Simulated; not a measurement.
Results of a calculation; reference values are marked as such.
Ionisation ladder of protactinium, from Pa XXIII to Pa XLIV. Each ion is in the ground configuration listed by NIST, and IE = E(next ion) - E(this ion). Code: a radial shooting solver on a logarithmic mesh with Libxc functionals. Model: scalar-relativistic Kohn-Sham, PBE, spin-unpolarised, spherical densities, point nucleus.

\begin{tabular}{lrrrrrrr}
species & configuration & IE, Delta-SCF (eV) & -e(HOMO) (eV) & HOMO & IE, NIST (eV) & kind & error (eV) \\ \hline
Pa XXIII & [Xe] 4f14 5d1 & 541.62 & 527.44 & 5d & 546 & theory & -4.4 \\
Pa XXIV & [Xe] 4f14 & 691.92 & 676.45 & 5p & 690 & theory & +1.9 \\
Pa XXV & [Kr] 4d10 4f14 5s2 5p5 & 724.11 & 708.52 & 5p & 720 & theory & +4.1 \\
Pa XXVI & [Kr] 4d10 4f14 5s2 5p4 & 756.56 & 740.86 & 5p & 760 & theory & -3.4 \\
Pa XXVII & [Kr] 4d10 4f14 5s2 5p3 & 789.26 & 773.45 & 5p & 790 & theory & -0.7 \\
Pa XXVIII & [Kr] 4d10 4f14 5s2 5p2 & 822.20 & 806.29 & 5p & 880 & theory & -57.8 \\
Pa XXIX & [Kr] 4d10 4f14 5s2 5p1 & 855.41 & 839.38 & 5p & 920 & theory & -64.6 \\
Pa XXX & [Kr] 4d10 4f14 5s2 & 1007.4 & 989.85 & 5s & 1020 & theory & -12.6 \\
Pa XXXI & [Kr] 4d10 4f14 5s1 & 1044.0 & 1026.3 & 5s & 1060 & theory & -16.0 \\
Pa XXXII & [Kr] 4d10 4f14 & 1226.3 & 1195.9 & 4f & 1150 & theory & +76.3 \\
Pa XXXIII & [Kr] 4d10 4f13 & 1288.7 & 1257.7 & 4f & 1220 & theory & +68.7 \\
Pa XXXIV & [Kr] 4d10 4f12 & 1352.3 & 1320.7 & 4f & 1300 & theory & +52.3 \\
Pa XXXV & [Kr] 4d10 4f11 & 1416.9 & 1384.8 & 4f & 1370 & theory & +46.9 \\
Pa XXXVI & [Kr] 4d10 4f10 & 1482.6 & 1450.0 & 4f & 1450 & theory & +32.6 \\
Pa XXXVII & [Kr] 4d10 4f9 & 1549.4 & 1516.3 & 4f & 1520 & theory & +29.4 \\
Pa XXXVIII & [Kr] 4d10 4f8 & 1617.3 & 1583.7 & 4f & 1600 & theory & +17.3 \\
Pa XXXIX & [Kr] 4d10 4f7 & 1686.2 & 1652.1 & 4f & 1670 & theory & +16.2 \\
Pa XL & [Kr] 4d10 4f6 & 1756.1 & 1721.6 & 4f & 1760 & theory & -3.9 \\
Pa XLI & [Kr] 4d10 4f5 & 1827.1 & 1792.1 & 4f & 1830 & theory & -2.9 \\
Pa XLII & [Kr] 4d10 4f4 & 1899.1 & 1863.6 & 4f & 1910 & theory & -10.9 \\
Pa XLIII & [Kr] 4d10 4f3 & 1972.2 & 1936.1 & 4f & 1980 & theory & -7.8 \\
Pa XLIV & [Kr] 4d10 4f2 & 2046.2 & 2009.7 & 4f & 2060 & theory & -13.8 \\
\end{tabular}

Reference values: NIST Atomic Spectra Database (exp. = measured, semi-emp. = semi-empirical, theory = theoretical value adopted there). The ionisation energy per charge of the ion left behind rises most, in proportion, at Pa XXIV ([Xe] 4f14), from 23.549 to 28.830 eV. Spin polarisation and multiplet splitting are left out, so open shells lie too high by an amount that depends on their filling. Spin-orbit splitting is averaged out at the scalar-relativistic level.

Beside tabulated values, note that spin-unpolarised runs miss the spin-polarisation part of the exchange energy of open shells, and scalar-relativistic runs lack spin-orbit coupling.

Cost: 23 timed runs behind this took 0.12 to 0.17 s of wall time each (median 0.13 s), on one thread (processor not recorded).
